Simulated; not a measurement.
`N[SiH2]NCO` + CH₄ → `C[SiH2]NCO` + NH₃  (formal exchange of groups at the Si–N bond)

Isolated molecules relaxed with PBE0-D4/def2-TZVP; ΔE leaves out vibrations. CBS: MP2 limit from def2 TZ/QZ plus the TZ coupled-cluster correction, frozen cores. This one scheme is used for every species. DFT in def2-TZVPP. One conformer a species, not always the lowest.

**Question.** Is it downhill or uphill in electronic energy at CCSD(T)/CBS, and by how much? (An estimate is asked.)

**Answer.** The calculation gave: Uphill: ΔE = +65.4 kJ/mol.

**Question.** What do these levels give: r2SCAN, PBE0, MP2/def2-TZVPP, CCSD/def2-TZVPP, CCSD(T)/def2-TZVPP, HF/CBS(def2)? (An estimate is asked.)

**Answer.** Computed: r2SCAN 66.2, PBE0 62.5, MP2/def2-TZVPP 67.3, CCSD/def2-TZVPP 66.2, CCSD(T)/def2-TZVPP 65.1, HF/CBS(def2) 74.9 kJ/mol.

Largest T1 diagnostic among the species: 0.011.

In def2-TZVPP, CCSD(T) changes the Hartree–Fock value by −9.3 kJ/mol (the triples alone add −1.0 kJ/mol) and MP2 changes it by −7.2 kJ/mol.

Wall-clock times of runs on species here: CCSD(T)/def2-TZVPP single point (4 runs), 0.55 s to 5.4 min each. They ran on 2 to 4 threads of various AMD EPYC, Arm Neoverse and Intel Xeon processors (where recorded). Some shared hosts; development build.
